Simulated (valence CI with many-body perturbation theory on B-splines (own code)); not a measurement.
Results of a calculation; reference values are marked as such.
Level structure of Hs76+

Level of theory: configuration interaction combined with many-body perturbation theory (CI+MBPT): four valence electrons over a frozen Dirac-Fock core [Ar] 3d10, radial functions for each j: 11 s, 11 p, 10 d, 8 f, 5 g, 2 h, with the one-electron correlation potential Σ1, the two-electron term Σ2, the three-electron term Σ3, Breit, model QED; selected CI, second order for the rest, scaled by the run's own slope (own B-spline code, finite nucleus).

No measured spectrum was set against this ion. As an estimate, large intervals hold to a few tenths of a per cent, small ones and those within an open d or f shell to about a per cent. Among the levels kept, up to 580 cm⁻¹ of a level comes from second order outside the variational space, and about a tenth of that is noise between levels of different J, which matters for small intervals.

Levels 46 to 90 of 170, with energies above the lowest level, (4s^2 4p1/2^2) J=0. "Leading %" is the weight of the configuration and term that name the level; weights of strongly mixed levels are sums over their largest components and can fall short. In the jj column 3d3/2^4 stands for four electrons in 3d with j = 3/2.

```csv
No.,Configuration,Term,J,E (eV),Leading %,g,Second component,Leading jj
46,4s 4p2 4d,1F,3,2025.5,26,1.092,21 % 4s 4p2 4d 3G,4s 4p1/2 4p3/2 4d3/2 (99 %)
47,4s 4p2 4d,3D,1,2027.1,23,1.165,15 % 4s 4p2 4d 3P,4s 4p1/2 4p3/2 4d3/2 (99 %)
48,4s 4p2 4d,3D,2,2029.8,30,1.338,18 % 4s 4p2 4d 5P,4s 4p1/2 4p3/2 4d3/2 (95 %)
49,4s 4p2 4d,3D,1,2030.9,37,1.258,22 % 4s 4p2 4d 5P,4s 4p1/2 4p3/2 4d3/2 (99 %)
50,4s 4p2 4d,3F,3,2031.1,25,1.098,24 % 4s 4p2 4d 3G,4s 4p1/2 4p3/2 4d3/2 (99 %)
51,4s 4p2 4d,3D,1,2053.4,37,1.002,26 % 4s 4p2 4d 1P,4s 4p1/2 4p3/2 4d3/2 (98 %)
52,4s 4p2 4d,3F,2,2055.5,31,0.996,18 % 4s 4p2 4d 1D,4s 4p1/2 4p3/2 4d3/2 (90 %)
53,4s 4p2 4d,3P,0,2057.9,68,,16 % 4s 4p2 4d 1S,4s 4p1/2 4p3/2 4d3/2 (84 %)
54,4s2 4d2,3F,2,2126.8,62,0.793,24 % 4s2 4d2 1D,4s^2 4d3/2^2 (90 %)
55,4s 4p2 4d,5D,4,2127.6,46,1.378,34 % 4s 4p2 4d 5F,4s 4p1/2 4p3/2 4d5/2 (100 %)
56,4s2 4d2,3P,0,2143.0,57,,33 % 4s2 4d2 1S,4s^2 4d3/2^2 (90 %)
57,4s 4p2 4d,3G,5,2145.4,64,1.257,35 % 4s 4p2 4d 5F,4s 4p1/2 4p3/2 4d5/2 (99 %)
58,4s 4p2 4d,3P,2,2146.2,35,1.369,17 % 4s 4p2 4d 5P,4s 4p1/2 4p3/2 4d5/2 (98 %)
59,4s 4p2 4d,3F,3,2155.4,40,1.291,27 % 4s 4p2 4d 5P,4s 4p1/2 4p3/2 4d5/2 (98 %)
60,4s 4p2 4d,3D,3,2162.6,62,1.291,10 % 4s 4p2 4d 5D,4s 4p1/2 4p3/2 4d5/2 (98 %)
61,4s 4p2 4d,3P,1,2164.7,33,1.158,29 % 4s 4p2 4d 3D,4s 4p1/2 4p3/2 4d5/2 (98 %)
62,4s 4p2 4d,3F,4,2167.0,39,1.155,37 % 4s 4p2 4d 1G,4s 4p1/2 4p3/2 4d5/2 (96 %)
63,4s 4p2 4d,1D,2,2168.9,33,1.092,16 % 4s 4p2 4d 3F,4s 4p1/2 4p3/2 4d5/2 (96 %)
64,4s 4p2 4d,3D,3,2174.0,42,1.233,26 % 4s 4p2 4d 3F,4s 4p1/2 4p3/2 4d5/2 (98 %)
65,4s 4p2 4d,3F,4,2177.3,59,1.176,24 % 4s 4p2 4d 3G,4s 4p1/2 4p3/2 4d5/2 (95 %)
66,4s 4p2 4d,3D,1,2179.2,37,0.944,24 % 4s 4p2 4d 1P,4s 4p1/2 4p3/2 4d5/2 (97 %)
67,4s 4p2 4d,3S,1,2189.7,29,1.309,16 % 4s 4p2 4d 3D,4s 4p1/2 4p3/2 4d5/2 (97 %)
68,4s 4p2 4d,3P,0,2190.1,52,,42 % 4s 4p2 4d 1S,4s 4p1/2 4p3/2 4d5/2 (96 %)
69,4s 4p2 4d,3D,2,2191.9,39,1.160,26 % 4s 4p2 4d 1D,4s 4p1/2 4p3/2 4d5/2 (95 %)
70,4s 4p2 4d,1F,3,2193.6,45,1.064,26 % 4s 4p2 4d 3F,4s 4p1/2 4p3/2 4d5/2 (95 %)
71,4s 4p2 4d,3P,2,2196.5,43,1.181,17 % 4s 4p2 4d 3F,4s 4p1/2 4p3/2 4d5/2 (96 %)
72,4p3 4d,3D°,2,2221.3,29,1.027,18 % 4p3 4d 3F°,4p1/2^2 4p3/2 4d3/2 (92 %)
73,4p3 4d,3P°,0,2227.5,61,,22 % 4p3 4d 5D°,4p1/2^2 4p3/2 4d3/2 (93 %)
74,4p3 4d,3D°,1,2232.1,35,1.071,27 % 4p3 4d 3P°,4p1/2^2 4p3/2 4d3/2 (96 %)
75,4p3 4d,3F°,3,2233.4,27,1.064,22 % 4p3 4d 3G°,4p1/2^2 4p3/2 4d3/2 (96 %)
76,4s2 4d2,3F,3,2256.1,52,1.033,22 % 4s2 4p 4f 3F,4s^2 4d3/2 4d5/2 (52 %)
77,4s2 4d2,1G,4,2258.2,40,1.034,25 % 4s2 4p 4f 3G,4s^2 4d3/2 4d5/2 (50 %)
78,4s2 4d2,3P,2,2265.5,26,1.032,21 % 4s2 4p 4f 3F,4s^2 4d3/2 4d5/2 (54 %)
79,4s2 4d2,3P,1,2273.5,89,1.432,5 % 4s2 4p 4f 3D,4s^2 4d3/2 4d5/2 (89 %)
80,4s2 4d2,3F,3,2274.0,41,1.017,24 % 4s2 4p 4f 3F,4s^2 4p3/2 4f5/2 (54 %)
81,4s 4p 4d2,5G°,2,2274.4,52,0.539,34 % 4s 4p 4d2 3F°,4s 4p1/2 4d3/2^2 (96 %)
82,4s2 4p 4f,3D,1,2277.3,94,0.543,5 % 4s2 4d2 3P,4s^2 4p3/2 4f5/2 (94 %)
83,4s2 4p 4f,3D,2,2277.3,28,1.019,27 % 4s2 4p 4f 3F,4s^2 4p3/2 4f5/2 (58 %)
84,4s2 4p 4f,3G,4,2289.7,32,1.070,30 % 4s2 4d2 1G,4s^2 4p3/2 4f5/2 (49 %)
85,4s 4p 4d2,3G°,3,2290.8,25,0.976,22 % 4s 4p 4d2 5G°,4s 4p1/2 4d3/2^2 (97 %)
86,4s 4p 4d2,3P°,0,2307.5,50,,41 % 4s 4p 4d2 5D°,4s 4p1/2 4d3/2^2 (93 %)
87,4s2 4p 4f,3G,5,2315.2,99,1.189,,4s^2 4p3/2 4f7/2 (99 %)
88,4s2 4p 4f,3D,3,2315.7,42,1.143,38 % 4s2 4p 4f 1F,4s^2 4p3/2 4f7/2 (98 %)
89,4s 4p 4d2,3D°,1,2317.0,27,0.952,16 % 4s 4p 4d2 5F°,4s 4p1/2 4d3/2^2 (99 %)
90,4s2 4p 4f,3F,4,2317.5,54,1.144,36 % 4s2 4p 4f 1G,4s^2 4p3/2 4f7/2 (86 %)
```

The run behind this took 2.1 min (wall time) on one thread of Intel Xeon Platinum 8488C (Sapphire Rapids). The host was shared, so the time is rough.
